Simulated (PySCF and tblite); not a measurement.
Results of a calculation; reference values are marked as such.
System: C8H7F, numbered as in [F:1][C@@:2]12[CH:3]=[CH:4][C@H:5]3[CH:6]=[CH:7][C@@H:8]1[C@@H:9]23.

Geometries: PBE0-D3(BJ)/def2-SVP; energies: revPBE/pcSseg-1 + D3(BJ); zero-point and thermal terms from GFN2-xTB harmonic modes (soft modes blended into free rotors). Rate constants are transition-state-theory values, counting equivalent paths, without tunnelling. (PySCF 2.14 with density fitting, tblite 0.8.)

Problem. What barrier does the Cope rearrangement (breaking C2–C8, making C4–C6) meet, and how fast is it at 298 K?

Solution. The electronic barrier is 5.1 kcal/mol and ΔG‡(298 K) 4.4 kcal/mol, over a C1 saddle with an imaginary mode of 447i cm⁻¹ (GFN2-xTB). With 1 equivalent path, k is 3.7×10⁹ s⁻¹, a mean lifetime of the start of 270 ps against this motion. The end lies 1.7 kcal/mol below the start in free energy.

Timing: the calculation behind this (16 atoms in its input) took 11 min of wall time on one thread of Intel Xeon Platinum 8259CL, with a peak memory of 0.72 GiB. The host was shared with other jobs, which can slow a run.
